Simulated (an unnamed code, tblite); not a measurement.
Removing an electron: Ru(C5H4NH2)2 (C₁₀H₁₂N₂Ru). Total charge 0; singlet. Geometry: PBE-D4/def2-SVP. The unnamed code, gas phase; energy differences of separate SCF runs; the oxidised species was run as a doublet alone.

```csv
atom,x (Å),y (Å),z (Å)
Ru1,0.0002,0.0005,0.0006
C2,-2.1738,0.2097,0.4779
N3,-2.9494,-0.6584,1.2539
C4,-1.4235,1.3462,0.9595
C5,-0.8172,2.0035,-0.1787
C6,-1.1480,1.2481,-1.3549
C7,-1.9600,0.1210,-0.9480
H8,-3.6979,-1.1186,0.7323
H9,-3.3130,-0.2324,2.1085
H10,-1.3831,1.6870,2.0020
H11,-0.2202,2.9233,-0.1465
H12,-0.8493,1.4868,-2.3831
H13,-2.3997,-0.6342,-1.6119
C14,2.1734,-0.2106,-0.4793
N15,2.9486,0.6557,-1.2578
C16,1.9618,-0.1190,0.9467
C17,1.1498,-1.2449,1.3570
C18,0.8168,-2.0025,0.1828
C19,1.4218,-1.3476,-0.9576
H20,3.3086,0.2288,-2.1134
H21,3.6997,1.1144,-0.7386
H22,2.4028,0.6372,1.6086
H23,0.8524,-1.4814,2.3860
H24,0.2193,-2.9220,0.1532
H25,1.3799,-1.6904,-1.9994
```

In the def2 sets Ru takes a core potential; there is no spin–orbit coupling. The xTB rows come from tblite. HOMO above LUMO, or a gap near zero within one spin, warns that the state may not be the lowest or that an electron is smeared out.

```
           level  −HOMO (eV)  vertical IE (eV)  −LUMO (eV)  HOMO–LUMO gap (eV)                                     remarks
        GFN1-xTB        9.37             12.09        6.68                2.69                                           –
        GFN2-xTB        7.94             10.88        5.69                2.26                                           –
 PBE-D4/def2-SVP        3.73              6.33        0.14                3.59  gap within one spin near zero (+1 doublet)
PBE0-D4/def2-SVP        5.06              6.35       -0.94                6.00                                           –
```

  Raw xTB energy differences between charge states are shifted by several eV; the methods need an empirical correction for them.

Wall times with 25 atoms in the input: PBE-D4/def2-SVP single point in the unnamed code (2 runs), 7 to 16 s each on 4 threads; PBE0-D4/def2-SVP single point in the unnamed code (2 runs), 12 to 87 s each on 4 threads. They ran on Arm Neoverse V2. The hosts were shared with other jobs. The unnamed code was a development build.
